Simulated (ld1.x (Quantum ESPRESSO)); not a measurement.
# Pseudopotential generation for europium: TM, LDA (PZ), scalar-relativistic.

Input for ld1.x (Quantum ESPRESSO) 7.5:

```
&input
   title='Eu', zed=63., rel=1, dft='PZ', iswitch=3,
   config='[Xe] 4f7 5d0 6s1.5 6p0',
   nld=4, rlderiv=3.90, eminld=-6.0, emaxld=5.0, deld=0.02
 /
 &inputp
   pseudotype=2, tm=.true., lloc=0,
   nlcc=.true., rcore=0.75,
   file_pseudopw='Eu.UPF', file_wfcaegen='ae.wfc', file_wfcncgen='nc.wfc', file_beta='beta', file_chi='chi'
 /
4
5P  2  1   6.00   0.00  2.60  2.60  0.0
5D  3  2   0.00   0.00  3.60  3.60  0.0
4F  4  3   7.00   0.00  1.55  1.55  0.0
5S  1  0   2.00   0.00  2.30  2.30  0.0
 &test
   configts(1)='4f7 5s2 5p6 5d0 6s1.5 6p0'
 /
```

Command:

```bash
ld1.x < Eu.in > Eu.out
```

Resulting log (shortened: banner, matrices, multipoles, cross overlaps and the repeated all-electron block are left out):

```
[... start of the log left out ...]
       r < 0.76 : rho core = a sin(br)/r    a=  56.08  b=   3.39

      Integrated core pseudo-charge :  19.24

      Wfc   5P  rcut= 2.604  Using Troullier-Martins method

      Wfc   5D  rcut= 3.603  Using Troullier-Martins method

      Wfc   4F  rcut= 1.540  Using Troullier-Martins method

     ------------------- End of pseudopotential generation -------------------

     Computing logarithmic derivative in   3.90843

       Warning: n=4, l=3 expected 0 nodes, found 1
       Setting wfc to zero for this iteration
       (This warning will only be printed once per wavefunction)

       Warning: n=2, l=1 expected 0 nodes, found 1
       Setting wfc to zero for this iteration
       (This warning will only be printed once per wavefunction)

       Warning: n=1, l=0 expected 0 nodes, found 1
       Setting wfc to zero for this iteration
       (This warning will only be printed once per wavefunction)

       Warning: n=2, l=0 expected 1 nodes, found 0
       Setting wfc to zero for this iteration
       (This warning will only be printed once per wavefunction)

 %%%%%%%%%%%%%%%%%%%%%%%%%%%%%%%%%%%%%%%%%%%%%%%%%%%%%%%%%%%%%%%%%%%%%%%%%%%%%%
     Error in routine run_pseudo (1):
     Errors in PS-KS equation
 %%%%%%%%%%%%%%%%%%%%%%%%%%%%%%%%%%%%%%%%%%%%%%%%%%%%%%%%%%%%%%%%%%%%%%%%%%%%%%

     stopping ...
```

The run stopped because the pseudo-atom solver did not find the valence states with the expected number of nodes, which is the usual sign of a ghost state.

The run took about 0.68 s on one core of a shared server CPU.
